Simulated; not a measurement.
**Nudged elastic band run: FGeH8NO3Si**

Input:

```yaml
crystal:
  periodic: [false, false, false]
  atoms:
    - { symbol: Ge, position_ang: [0.054112, 0.095929, 0.160324] }
    - { symbol: F, position_ang: [-0.13339, -0.253537, 1.904891] }
    - { symbol: O, position_ang: [1.655877, -0.279077, -0.573583] }
    - { symbol: H, position_ang: [1.539975, -1.149619, -1.003983] }
    - { symbol: O, position_ang: [-1.017156, 1.368056, -0.536513] }
    - { symbol: H, position_ang: [-1.747435, 0.899686, -0.987069] }
    - { symbol: O, position_ang: [-0.862773, -1.362793, -0.4401] }
    - { symbol: H, position_ang: [-1.165983, -1.859949, 0.342977] }
    - { symbol: "N", position_ang: [1.147719, 1.827157, 0.903867] }
    - { symbol: H, position_ang: [2.114935, 1.58591, 0.636708] }
    - { symbol: Si, position_ang: [0.631035, 3.469667, 0.31831] }
    - { symbol: H, position_ang: [0.72001, 3.496774, -1.171071] }
    - { symbol: H, position_ang: [-0.71724, 3.777698, 0.879187] }
    - { symbol: H, position_ang: [1.620653, 4.463352, 0.876038] }
    - { symbol: H, position_ang: [1.078062, 1.716944, 1.926218] }
basis:
  gaussian: { orbitals: def2-SVP }
hamiltonian:
  xc: pbe
neb:
  order_check: false
  images: 5
  f_tol: 0.05
  max_iterations: 6
  final_atoms:
    - { symbol: Ge, position_ang: [0.2292606, 0.27857974, -0.50284209] }
    - { symbol: F, position_ang: [0.07683753, 0.50091044, 2.67442933] }
    - { symbol: O, position_ang: [1.47652813, -0.56179016, -1.46063893] }
    - { symbol: H, position_ang: [1.41950183, -1.52097442, -1.28445672] }
    - { symbol: O, position_ang: [-0.85037093, 1.26723986, -1.52204283] }
    - { symbol: H, position_ang: [-1.66419713, 0.78091345, -1.75255473] }
    - { symbol: O, position_ang: [-0.65277626, -0.89517089, 0.49022473] }
    - { symbol: H, position_ang: [-0.57180744, -0.57725924, 1.43097089] }
    - { symbol: "N", position_ang: [1.0832858, 1.57112019, 0.54984307] }
    - { symbol: H, position_ang: [2.10615263, 1.46727271, 0.48101714] }
    - { symbol: Si, position_ang: [0.52563963, 3.2775074, 0.51749496] }
    - { symbol: H, position_ang: [0.75423544, 3.95332613, -0.80381022] }
    - { symbol: H, position_ang: [-0.92746468, 3.28818544, 0.87251943] }
    - { symbol: H, position_ang: [1.3234141, 3.9882876, 1.574401] }
    - { symbol: H, position_ang: [0.59016174, 0.97804974, 1.97164597] }
  initial_path:
    images:
      - { positions_ang: [[0.054112, 0.095929, 0.160324], [-0.13339, -0.253537, 1.904891], [1.655877, -0.279077, -0.573583], [1.539975, -1.149619, -1.003983], [-1.017156, 1.368056, -0.536513], [-1.747435, 0.899686, -0.987069], [-0.862773, -1.362793, -0.4401], [-1.165983, -1.859949, 0.342977], [1.147719, 1.827157, 0.903867], [2.114935, 1.58591, 0.636708], [0.631035, 3.469667, 0.31831], [0.72001, 3.496774, -1.171071], [-0.71724, 3.777698, 0.879187], [1.620653, 4.463352, 0.876038], [1.078062, 1.716944, 1.926218]] }
      - { positions_ang: [[0.03578561, 0.06370779, 0.10869213], [-0.08864095, -0.16633343, 1.94839685], [1.65982844, -0.18747156, -0.57751514], [1.687811, -1.08542652, -0.90206018], [-0.95618217, 1.39252997, -0.55418447], [-1.76240865, 1.00324765, -0.92808365], [-0.8538154, -1.39089347, -0.48573071], [-1.20735947, -1.87635755, 0.29458675], [1.15172337, 1.80127131, 0.83382963], [2.08221249, 1.59435469, 0.85848292], [0.63539053, 3.45589152, 0.28424119], [0.49729073, 3.4629135, -1.15336819], [-0.59152661, 3.82728653, 0.97698718], [1.68253862, 4.41288557, 0.65405275], [0.94575345, 1.48859201, 1.87787394]] }
      - { positions_ang: [[0.01745923, 0.03148659, 0.05706026], [-0.0438919, -0.07912986, 1.9919027], [1.66377988, -0.09586613, -0.58144728], [1.835647, -1.02123404, -0.80013736], [-0.89520834, 1.41700393, -0.57185595], [-1.7773823, 1.10680929, -0.8690983], [-0.84485781, -1.41899395, -0.53136143], [-1.24873595, -1.89276609, 0.2461965], [1.15572774, 1.77538562, 0.76379226], [2.04948998, 1.60279938, 1.08025784], [0.63974605, 3.44211604, 0.25017239], [0.27457147, 3.42905299, -1.13566537], [-0.46581321, 3.87687506, 1.07478735], [1.74442425, 4.36241914, 0.43206751], [0.8134449, 1.26024001, 1.82952988]] }
      - { positions_ang: [[-0.00086716, -0.00073462, 0.00542839], [0.00085716, 0.00807371, 2.03540855], [1.66773132, -0.00426069, -0.58537942], [1.983483, -0.95704155, -0.69821453], [-0.83423452, 1.4414779, -0.58952742], [-1.79235595, 1.21037094, -0.81011294], [-0.83590021, -1.44709442, -0.57699214], [-1.29011242, -1.90917464, 0.19780625], [1.15973211, 1.74949994, 0.69375489], [2.01676748, 1.61124407, 1.30203276], [0.64410158, 3.42834056, 0.21610358], [0.0518522, 3.39519249, -1.11796256], [-0.34009982, 3.92646359, 1.17258753], [1.80630987, 4.31195272, 0.21008226], [0.68113636, 1.03188802, 1.78118581]] }
      - { positions_ang: [[0.0758421, 0.09237016, -0.1639951], [0.02618395, 0.17235262, 2.24841547], [1.60399692, -0.19010385, -0.87713259], [1.79548928, -1.14501917, -0.89362859], [-0.83961332, 1.38339855, -0.90036589], [-1.74963634, 1.06721844, -1.1242602], [-0.77485889, -1.26311991, -0.22125319], [-1.05067743, -1.46520284, 0.60886113], [1.13425, 1.69004002, 0.64578428], [2.04656253, 1.56325362, 1.02836088], [0.60461426, 3.37806284, 0.31656737], [0.28597995, 3.58123704, -1.01324511], [-0.5358881, 3.71370421, 1.07256483], [1.64534461, 4.20406434, 0.66485518], [0.65081149, 1.01394193, 1.84467253]] }
      - { positions_ang: [[0.15255135, 0.18547495, -0.3334186], [0.05151074, 0.33663153, 2.4614224], [1.54026253, -0.37594701, -1.16888576], [1.60749556, -1.3329968, -1.08904266], [-0.84499212, 1.32531921, -1.21120436], [-1.70691674, 0.92406595, -1.43840747], [-0.71381758, -1.0791454, 0.13448577], [-0.81124244, -1.02123104, 1.01991601], [1.1087679, 1.63058011, 0.59781368], [2.07635758, 1.51526316, 0.75468901], [0.56512695, 3.32778512, 0.41703117], [0.52010769, 3.76728159, -0.90852767], [-0.73167639, 3.50094482, 0.97254213], [1.48437936, 4.09617597, 1.11962809], [0.62048661, 0.99599584, 1.90815925]] }
      - { positions_ang: [[0.2292606, 0.27857974, -0.50284209], [0.07683753, 0.50091044, 2.67442933], [1.47652813, -0.56179016, -1.46063893], [1.41950183, -1.52097442, -1.28445672], [-0.85037093, 1.26723986, -1.52204283], [-1.66419713, 0.78091345, -1.75255473], [-0.65277626, -0.89517089, 0.49022473], [-0.57180744, -0.57725924, 1.43097089], [1.0832858, 1.57112019, 0.54984307], [2.10615263, 1.46727271, 0.48101714], [0.52563963, 3.2775074, 0.51749496], [0.75423544, 3.95332613, -0.80381022], [-0.92746468, 3.28818544, 0.87251943], [1.3234141, 3.9882876, 1.574401], [0.59016174, 0.97804974, 1.97164597]] }
```

Command:

```bash
$ dft run input.yaml --threads 4 --pin off --max-ram 5120MiB --backend cpu --events-out ev --progress --plain --runs-dir out
```

Output, in part (warnings, iteration lines):

```
NEB end point (image 0): max|allowed force component| = 2.920e-2 eV/Å (the criterion of neb.relax_end_points is 1.000e-2)
NEB end point (image 6): max|allowed force component| = 1.964e-2 eV/Å (the criterion of neb.relax_end_points is 1.000e-2)
NEB iter   1: max|band force component| = 8.267e0 eV/Å  barrier→ = 3.5372 eV  barrier← = 3.0886 eV  Δτ_max = 0.1944 Å  (220 SCF iters)
NEB iter   2: max|band force component| = 3.383e0 eV/Å  barrier→ = 1.6739 eV  barrier← = 1.2253 eV  Δτ_max = 0.2000 Å  (176 SCF iters)
NEB iter   3: max|band force component| = 2.535e0 eV/Å  barrier→ = 1.4841 eV  barrier← = 1.0355 eV  Δτ_max = 0.1996 Å  (165 SCF iters)
NEB iter   4: max|band force component| = 2.117e0 eV/Å  barrier→ = 1.2259 eV  barrier← = 0.7773 eV  Δτ_max = 0.1975 Å  (162 SCF iters)
NEB iter   5: max|band force component| = 1.737e0 eV/Å  barrier→ = 1.1664 eV  barrier← = 0.7178 eV  Δτ_max = 0.2000 Å  (155 SCF iters)
NEB iter   6: max|band force component| = 1.289e0 eV/Å  barrier→ = 1.1184 eV  barrier← = 0.6698 eV  Δτ_max = 0.2000 Å  (154 SCF iters)
Error: NEB band did not converge after 6 iterations: max|band force component| = 1.29e0 eV/Å (threshold 5.0e-2); raise `neb.max_iterations` in a new run, which can start from the last band evaluated (`neb.initial_path`, with `crystal.atoms` and `neb.final_atoms` set to its first and last images), …
```

The run ended unconverged. The band didn't meet its force threshold, so its energies are provisional: the largest band force was still 1.29 eV/Å, and over the last iterations the top moved between 1.12 and 1.23 eV. The orbitals stay closed-shell, which can raise the energy where a bond breaks towards radicals; this wasn't checked here.

Final band (atoms are numbered from 1 in the order of the input):

```csv
image,path coordinate (Å),energy (eV),Ge1–F2 (Å),N9–H15 (Å),F2–H15 (Å)
0,0.00,0.00,1.79,1.03,2.31
1,0.64,0.07,1.81,1.03,2.10
2,1.27,0.35,1.88,1.04,1.76
3,1.91,1.12,2.18,1.16,1.32
4,2.95,0.88,2.50,1.35,1.11
5,3.99,0.47,3.14,1.63,0.99
6,5.04,0.45,3.19,1.62,0.99
```

Run time: 75 s on 4 threads of Arm Neoverse V2, on a shared host, peak memory 0.25 GiB.
